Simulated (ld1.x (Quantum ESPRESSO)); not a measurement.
**radium (Ra): ultrasoft pseudisation with PBEsol, scalar-relativistic reference atom.**

ld1.x (Quantum ESPRESSO) 7.5 was run on this input:

```
&input
   title='Ra', zed=88., rel=1, dft='PBESOL', iswitch=3,
   config='[Rn] 6d0 7s1.75 7p0.25',
   nld=3, rlderiv=4.75, eminld=-2.0, emaxld=5.0, deld=0.02
 /
 &inputp
   pseudotype=3, tm=.true., lloc=-1, rcloc=2.75,
   nlcc=.true., rcore=2.60,
   which_augfun='PSQ', rmatch_augfun_nc=.true.,
   file_pseudopw='Ra.UPF', file_wfcaegen='ae.wfc', file_wfcncgen='nc.wfc', file_beta='beta', file_chi='chi', file_wfcusgen='us.wfc'
 /
6
7S  1  0   1.75   0.00  3.05  3.65  0.0
7S  1  0   0.00   0.45  3.05  3.65  0.0
7P  2  1   0.25   0.00  3.70  4.10  0.0
7P  2  1   0.00   1.25  3.70  4.10  0.0
6D  3  2   0.00   0.00  3.95  4.40  0.0
6D  3  2   0.00   0.50  3.95  4.40  0.0
 &test
   configts(1)='6d0 7s1.75 7p0.25'
 /
```

Command:

```bash
ld1.x < Ra.in > Ra.out
```

Resulting log (shortened: banner, matrices, multipoles, cross overlaps and the repeated all-electron block are left out):

```
[... start of the log left out ...]

      Integrated core pseudo-charge :   6.62
      Wfc-us  7S rcutus= 3.661  Estimated cut-off energy=     9.06 Ry
      Wfc-us  7S rcutus= 3.661  Estimated cut-off energy=     4.17 Ry
      Wfc-us  7P rcutus= 4.148  Estimated cut-off energy=     9.71 Ry
      Wfc-us  7P rcutus= 4.148  Estimated cut-off energy=     6.04 Ry
      Wfc-us  6D rcutus= 4.361  Estimated cut-off energy=     6.00 Ry
      Wfc-us  6D rcutus= 4.361  Estimated cut-off energy=    10.67 Ry

      Problem with multipole  5  2:  6  2 l3=  4     -0.0000180

     Q pseudized with Bessel functions
     Expected ecutrho=      28.4424 due to l1=  0   l2=  2

       Warning: n=1, l=0 expected 0 nodes, found 1
       Setting wfc to zero for this iteration
       (This warning will only be printed once per wavefunction)

       Zero norm: self consistency problem; state:  2 (l=  0, j=0.0)

       Warning: n=2, l=1 expected 0 nodes, found 1
       Setting wfc to zero for this iteration
       (This warning will only be printed once per wavefunction)

       Zero norm: self consistency problem; state:  3 (l=  1, j=0.0)

     ------------------- End of pseudopotential generation -------------------

     Computing logarithmic derivative in   4.73004

 %%%%%%%%%%%%%%%%%%%%%%%%%%%%%%%%%%%%%%%%%%%%%%%%%%%%%%%%%%%%%%%%%%%%%%%%%%%%%%
     Error in routine chargeps (1):
     negative rho
 %%%%%%%%%%%%%%%%%%%%%%%%%%%%%%%%%%%%%%%%%%%%%%%%%%%%%%%%%%%%%%%%%%%%%%%%%%%%%%

     stopping ...
```

The run stopped because the pseudo-density turned negative during the self-consistent test, most likely because a state had been found with a wrong node count and its wave set to zero before.

The run took about 0.63 s on one core of a shared server CPU.
